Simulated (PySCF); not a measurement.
Cost against size for one kind of job: GIAO PBE0/pcSseg-1 NMR shielding, non-relativistic, gas phase (PySCF); work: shieldings, charges and field gradients. Hardware: one thread of an Arm Neoverse N1, on a shared host. The host was shared with other jobs, so the times are rough.

```csv
species (SMILES),atoms,electrons,basis functions,SCF cycles,wall time
B1SCCS1,10,54,124,12,?
C=CO/C(C)=C\BBC,21,66,213,14,?
CS[C@@](C)([SiH3])C(=S)CF,20,96,229,14,1.8 min
C=C/C(C)=N/[C@@H]([SiH3])C[SiH3],24,86,242,14,?
CCO/[C](=C/C(C)=O)[GeH2][F],21,104,249,13,2.0 min
CCO/[C](=C\C(C)=O)[GeH2][F],21,104,249,14,2.1 min
```

Problem. Estimate the withheld figures.

Solution. `B1SCCS1`: 16 s; `C=CO/C(C)=C\BBC`: 72 s; `C=C/C(C)=N/[C@@H]([SiH3])C[SiH3]`: 1.7 min.

Problem. With all rows, how does the wall time grow with the number of basis functions N?

Solution. A straight line through log(time) against log(N) has slope 2.9 between N = 124 and 249, and the rows scatter about it by a factor of about 1.1 (standard error of the fit). This is a fit to these rows, whose iteration counts differ, not the method's formal scaling.
